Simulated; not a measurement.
Reaction (cleavage of the Si–As bond): `[SiH3]C[AsH][SiH3]` + dimethylamine → `CN(C)[SiH3]` + `[SiH3]C[AsH2]`

Gas-phase electronic energies from the program, PBE0-D4/def2-TZVP geometries. CBS: MP2 limit from def2 TZ/QZ plus the TZ coupled-cluster correction, frozen cores. DFT in def2-TZVPP. B3LYP here is the variant with VWN-RPA as its local correlation; programs differ in this. For As outer-core shells are correlated without core-valence functions, which leaves a few kJ/mol of doubt a bond. Scalar relativity is left out up to krypton. Each species was taken in one conformer, which may not be the lowest.

```
             species  B3LYP energy (Eh)
`[SiH3]C[AsH][SiH3]`        -2858.50271
               `CNC`         -135.22475
       `CN(C)[SiH3]`         -425.96543
     `[SiH3]C[AsH2]`        -2567.76842
```

Work out ΔE.

ΔE = (-425.96543) + (-2567.76842) − (-2858.50271) − (-135.22475) = -0.00639 Eh = -0.17 eV. CCSD(T)/CBS gives -0.17 eV.

Largest T1 diagnostic among the species: 0.011.

In def2-TZVPP, CCSD(T) changes the Hartree–Fock value by +0.07 eV (the triples alone add +0.01 eV) and MP2 changes it by +0.05 eV. From PBE to PBE0 (25 % exact exchange), in def2-TZVPP and without D4, ΔE moves by −0.03 eV.

Wall times of runs on species here (10 to 13 atoms): PBE0-D4/def2-TZVPP single point (4 runs), 1.8 to 6 s each; CCSD(T)/def2-TZVPP single point (4 runs), 26 s to 6.6 min each. They ran on 2 to 4 threads of Arm Neoverse V1 or Intel Xeon Platinum 8581C (where recorded). Some hosts were shared, and the program was a development build.
